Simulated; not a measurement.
Coulomb parameter of the 5f shell of the nobelium ion No3+ in the model configuration [Rn] 5f11 6d2, as a second difference U = [E(n + 1) + E(n - 1) - 2 E(n)] / (1)^2 with all orbitals relaxed. "Bare": the charge of the atom changes with n. "Screened": the 6d shell takes up the change at fixed total charge, which measures U(5f,5f) + U(6d,6d) - 2 U(5f,6d). Method: scalar-relativistic Kohn-Sham, PBEsol, spin-unpolarised, spherical densities, point nucleus; computed with a radial shooting solver on a logarithmic mesh with Libxc functionals.

case         configuration  E - E(n) (eV)
start        [Rn] 5f11 6d2          0.000
bare +1      [Rn] 5f12 6d2        -38.982
bare -1      [Rn] 5f10 6d2         56.003
screened +1  [Rn] 5f12 6d1        -18.361
screened -1  [Rn] 5f10 6d3         22.037

U(bare) = 17.021 eV, U(screened by 6d) = 3.676 eV, against the Slater integral F0(5f,5f) = 25.781 eV with frozen orbitals.

Run times: 5 timed runs behind this took 0.16 to 0.18 s of wall time each (median 0.16 s), on one thread (processor not recorded).
